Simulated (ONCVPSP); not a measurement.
# Cu (Z = 29): excitation energies, all-electron against ONCV

| Property | Result |
| --- | --- |
| Element | copper |
| Generator | ONCVPSP 4.0.1 |
| Type | optimised norm-conserving Vanderbilt (ONCV) |
| Functional | PBE |
| Relativity | fully relativistic |
| Frozen core | [Ne] |
| Valence charge | 19 |
| Reference configuration | 3s2 3p6 3d10 4s1 |
| Partial waves | 3s+4s: rc 1.30 bohr, ncon 4, nbas 8, qcut 10.8 1/bohr, 2 projectors; 3p: rc 0.90 bohr, ncon 4, nbas 8, qcut 18.9 1/bohr, 2 projectors, debl 2.1 Ha; 3d: rc 0.75 bohr, ncon 4, nbas 7, qcut 13.9 1/bohr, 2 projectors, debl 1.2 Ha |
| Local potential | polynomial inside 0.60 bohr (lpopt 4, dvloc0 0 Ha) |
| Core correction | Teter function fitted to the true core (icmod 2), fcfact 0.25 |

Open shells are filled in proportion to 2j + 1.

In the p channel the program set the typed energies aside and used -2.619, 0.250 Ha (j = l + 1/2; the other j can differ).

Energies are relative to the spin-unpolarised reference configuration 3s2 3p6 3d10 4s1; without spin polarisation the order of configurations can differ from experiment. Not all tests gave a result: 1 of 4 tests not solved or not reliable.

```
valence configuration  charge  ΔE all-electron (eV)  error AE − PS (meV)
     3s2 3p6 3d10 4s0      +1                 8.151                 +2.4
      3s2 3p6 3d9 4s0      +2                29.484                 +3.6
      3s2 3p6 3d9 4s1      +1                11.581                 +3.7
```

The ONCVPSP run behind this took 6.9 s on one thread (processor not recorded).
